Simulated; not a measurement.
Kinetic energies: the exact non-interacting value of the Kohn-Sham orbitals and orbital-free approximations, as 100 (|E| - |E exact|)/|E exact|, negative where the magnitude is too small. Species: Tl3+ [Xe] 4f14 5d10; I2+ [Kr] 4d10 5s2 5p3; Xe [Xe]; B4+ 1s1. Calculated with a radial shooting solver on a logarithmic mesh with Libxc functionals: non-relativistic Kohn-Sham, exchange-only LDA, spin-polarised, spherical densities, point nucleus. Every spin shell is full or empty, so the densities are truly spherical. Functionals are evaluated on that one density, not self-consistently.

functional          Tl3+      I2+       Xe      B4+
exact (hartree)  18946.8  6908.70  7223.66  12.2792
Thomas-Fermi       -4.60    -5.21    -5.19    -8.37
von Weizsacker    -64.76   -59.25   -59.52    0.00
TF + vW/9          -0.68    -0.69    -0.69    +2.74
TF + vW/5          +2.45    +2.94    +2.91   +11.63
LC94               +0.02    +0.06    +0.05    +2.24
APBEK              +0.04    +0.10    +0.10    +2.08
revAPBEK           +0.18    +0.28    +0.27    +2.97
Perdew 92          -0.68    -0.68    -0.68    +2.76
PG1               +12.33   +14.70   +14.57   +55.25
DePristo-Kress     -0.20    -0.12    -0.12    +2.91
Ernzerhof          -0.48    -0.42    -0.43    +6.66

Cost: 4 timed runs behind this took 0.03 to 0.2 s of wall time each, on one thread (processor not recorded).
